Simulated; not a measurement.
One composition, many first guesses: Sb2Cl4. Multiplicity 1 throughout.

Calculation: B3LYP (VWN5)-D3(BJ)/def2-TZVP with def2 ECPs, restricted.

```csv
,start,first stationary point,final structure,point group,ΔE (kcal/mol)
A,"direct bond, ends staggered",saddle of order 2 or more (D2h; mode on Cl/Sb; against the end: Sb–Sb 3.14 against 2.88 Å; sorted bond angles differing by up to 39°; Cl–Sb–Sb–Cl torsions 0/180° against 81/82/180°),"network as at the start; three-dimensional, 5 bonds (4 Cl with 1 neighbour, 2 Sb with 3 neighbours) [Cl][Sb]([Cl])[Sb]([Cl])[Cl]",C2h,0.0
B,"two intended bridges, folded",first-order saddle (C2v; mode on Cl/Sb),"three-dimensional, 5 bonds (4 Cl with 1 neighbour, 2 Sb with 3 neighbours) [Cl][Sb]([Cl])[Sb]([Cl])[Cl]",C2h,0.0
C,two monomers face to face,saddle of order 2 (D4h; mode on Cl/Sb),"three-dimensional, 5 bonds (4 Cl with 1 neighbour, 2 Sb with 3 neighbours) [Cl][Sb]([Cl])[Sb]([Cl])[Cl]",C2h,0.0
D,trans-bent,minimum,"network as at the start; three-dimensional, 5 bonds (4 Cl with 1 neighbour, 2 Sb with 3 neighbours) [Cl][Sb]([Cl])[Sb]([Cl])[Cl]",C2h,0.0
```

A symmetric start tends to keep its symmetry and may stop on a saddle point; such points were followed down their imaginary modes. ΔE is the electronic energy of the final structure above the lowest one found. Bonds are judged by distance (1.2 times the sum of covalent radii, 1.32 for bridging hydrogen, 1.5 where pieces are held stiffly; atoms across a flat four-ring of two O, N, S or halogen bridges, and doubly bridged s-block atoms, are not joined). These are local relaxations, not a global search.
Spin–orbit coupling is left out, which matters for heavy atoms.
